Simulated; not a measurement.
Question: The lawrencium ion Lr30+, 73 electrons, occupied as [Xe] 4f14 5d5. Method: scalar-relativistic Kohn-Sham, SCAN, spin-unpolarised, spherical densities, finite nucleus; meta-GGA in the generalised Kohn-Sham scheme; Fermi nuclear charge, rms radius 5.95 fm (estimated from 0.836 A^(1/3) + 0.57 fm); computed with a radial shooting solver on a logarithmic mesh with Libxc functionals. Some entries of the table are withheld. Estimate them.

orbital  occ.  eigenvalue (hartree)  r(max) (bohr)
1s          2             -5688.048       0.006490
2s          2             -1140.473        0.04012
2p          6                   (1)        0.03565
3s          2             -322.2145         0.1146
3p          6             -259.5529         0.1204
3d         10             -214.4610        0.09921
4s          2             -110.0920            (2)
4p          6             -89.53916         0.2763
4d         10             -72.18641         0.2783
4f         14             -55.17766         0.2362
5s          2                   (3)         0.5042
5p          6             -40.54386         0.5589
5d          5             -33.76997         0.6012

Answer: 
(1) 2p eigenvalue (hartree): -909.8348
(2) 4s r(max) (bohr): 0.2537
(3) 5s eigenvalue (hartree): -47.76734

Timing: the calculation behind this took 0.19 s on one thread (processor not recorded).
